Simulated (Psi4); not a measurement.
Input for Psi4:
```
memory 2 GB

molecule mol {
2 2
F     2.753039    0.841414    0.273557
C     1.866212   -0.129700    0.446735
F     2.389978   -1.055218    1.239577
C     0.668284   -0.146229   -0.035936
C    -0.545932   -0.207170   -0.611925
F    -0.679209   -0.794334   -1.814821
C    -1.713294    0.296175   -0.062415
F    -2.896476    0.232771   -0.631576
F    -1.750845    0.899983    1.108957
}

set {
  basis sto-3g
  reference uks
}

energy('b3lyp')
print_variables()
```

What number of basis functions does B3LYP/STO-3G (Psi4) give?

45

What total energy does B3LYP/STO-3G give?

-641.6118 Eh

What nuclear repulsion energy does B3LYP/STO-3G give?

432.6648 Eh

Give the <S^2> at the level B3LYP/STO-3G.

0.800

These values belong to the state on which the SCF converged, which isn't shown to be the lowest.

Roughly what does it cost on one core?

about 11 core-seconds (a rough figure).
